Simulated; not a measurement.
The mean radii <r> (bohr) of the occupied orbitals of an atom or ion are listed with their occupations. Method: scalar-relativistic Kohn-Sham, PBE, spin-polarised, spherical densities, point nucleus; computed with a radial shooting solver on a logarithmic mesh with Libxc functionals.

| orbital | occ. | <r> |
|---|---|---|
| 1s up | 1 | 0.01363 |
| 1s down | 1 | 0.01363 |
| 2s up | 1 | 0.05726 |
| 2s down | 1 | 0.05726 |
| 2p up | 3 | 0.05340 |
| 2p down | 3 | 0.05340 |
| 3s up | 1 | 0.1478 |
| 3s down | 1 | 0.1478 |
| 3p up | 3 | 0.1521 |
| 3p down | 3 | 0.1521 |
| 3d up | 5 | 0.1383 |
| 3d down | 5 | 0.1383 |
| 4s up | 1 | 0.3201 |
| 4s down | 1 | 0.3201 |
| 4p up | 3 | 0.3449 |
| 4p down | 3 | 0.3449 |
| 4d up | 5 | 0.3580 |
| 4d down | 5 | 0.3580 |
| 4f up | 7 | 0.3546 |
| 4f down | 7 | 0.3546 |
| 5s up | 1 | 0.6671 |
| 5s down | 1 | 0.6672 |
| 5p up | 3 | 0.7521 |
| 5p down | 3 | 0.7520 |
| 5d up | 5 | 0.8862 |
| 5d down | 5 | 0.8851 |
| 6s up | 1 | 1.474 |
| 6s down | 1 | 1.471 |
| 6p up | 3 | 1.794 |
| 6p down | 2 | 1.797 |
| 5f up | 2 | 1.448 |
| 5f down | 2 | 1.442 |

Name the element and its charge.

Answer. Z = 92, uranium, charge +3: U3+ in [Hg] 5f(up 2, down 2) 6p(up 3, down 2). The 1s radius gives Z: for a bare nucleus <r> = (2 gamma + 1)/(2Z) with gamma = sqrt(1 - (Z/c)^2), 0.01349 bohr for Z = 92, and screening makes it slightly larger (0.01363 here). The occupations add up to 89, and the charge is Z minus that.

Time and hardware: the calculation behind this needed 0.32 s (wall time) on one thread (processor not recorded).
